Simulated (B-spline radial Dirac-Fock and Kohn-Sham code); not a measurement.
Model: the Dirac equation of a negative muon with reduced mass in the field of a spherical finite nucleus, with the Uehling potential to all orders; nuclear polarisation, deformation, hyperfine structure, self-energy, higher-order vacuum polarisation, relativistic recoil and electron screening are left out. Program: a radial atomic solver. The nuclear charge is a Fermi distribution (skin thickness 2.3 fm).

**Question.** A muonic atom of atomic mass 211.00 u emits these computed lines: 2p3/2 → 1s1/2 6299 keV, 3d5/2 → 2p3/2 2772 keV, 4f7/2 → 3d5/2 1058 keV, 5g9/2 → 4f7/2 486.3 keV. Which element is it, and what rms charge radius was used?

**Answer.** Francium (Z = 87, nuclide ²¹¹Fr); the high transitions hardly feel the nucleus and fix Z. The 2p → 1s line lies 12250 keV below the value for a point nucleus without QED, which for this nuclear model gives a radius near 5.59 fm (5.5882 fm was used).
